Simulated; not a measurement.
Ga(PH3)Me3 (C₃H₁₂GaP), 17 atoms. Hardware: 4 threads of Arm Neoverse V1 on a shared host.

Correlated methods freeze 17 core orbitals; core or outer-core shells of Ga are correlated, in sets that lack core-valence functions.

Q: How many basis functions does each of these runs have, and roughly what does it cost? PBE0-D4/def2-SVP, charge 0 singlet, energy, from earlier orbitals; PBE-D4/def2-SVP, charge 0 singlet, relaxation, 5 steps; BHLYP-D4/def2-TZVP, charge 0 singlet, energy, from earlier orbitals; r2SCANh-D4/def2-TZVP, charge 0 singlet, energy, from earlier orbitals; HF/STO-3G, charge 0 singlet, energy; PBE0-D4/def2-TZVP, charge 0 singlet, energy, from earlier orbitals; r2SCAN-D4/def2-TZVP, charge 0 singlet, energy, from earlier orbitals; MP2/def2-TZVP, charge 0 singlet, energy, from earlier orbitals; CCSD(T)/def2-SVP, charge 0 singlet, energy, from earlier orbitals; PBE-D4/def2-TZVP, charge 0 singlet, energy and forces, from earlier orbitals; LC-ωPBE/def2-TZVP, charge 0 singlet, energy, from earlier orbitals; PBE-D4/def2-SVP, charge 0 singlet, energy, from earlier orbitals.

A: Other jobs shared the machine, so times can vary by a factor of up to 3. A dash marks memory too small to be measured apart from the calling script's.

```csv
run,functions,fitting or Cholesky vectors,wall time,peak host memory (GiB)
"HF/STO-3G, charge 0 singlet, energy",54,652,0.3 s,–
"PBE-D4/def2-SVP, charge 0 singlet, energy, from earlier orbitals",152,1732,1.7 s,–
"PBE0-D4/def2-SVP, charge 0 singlet, energy, from earlier orbitals",152,1771,2.6 s,–
"PBE-D4/def2-TZVP, charge 0 singlet, energy and forces, from earlier orbitals",250,1706,3.9 s,–
"LC-ωPBE/def2-TZVP, charge 0 singlet, energy, from earlier orbitals",250,1706,4.1 s,0.59
"MP2/def2-TZVP, charge 0 singlet, energy, from earlier orbitals",250,1733,4.7 s,0.69
"BHLYP-D4/def2-TZVP, charge 0 singlet, energy, from earlier orbitals",250,1961,5.5 s,0.91
"PBE0-D4/def2-TZVP, charge 0 singlet, energy, from earlier orbitals",250,1763,6.5 s,0.86
"r2SCAN-D4/def2-TZVP, charge 0 singlet, energy, from earlier orbitals",250,1706,7 s,–
"PBE-D4/def2-SVP, charge 0 singlet, relaxation, 5 steps",152,1732,8 s,–
"r2SCANh-D4/def2-TZVP, charge 0 singlet, energy, from earlier orbitals",250,1729,8 s,0.89
"CCSD(T)/def2-SVP, charge 0 singlet, energy, from earlier orbitals",152,1548,36 s,1.3
```
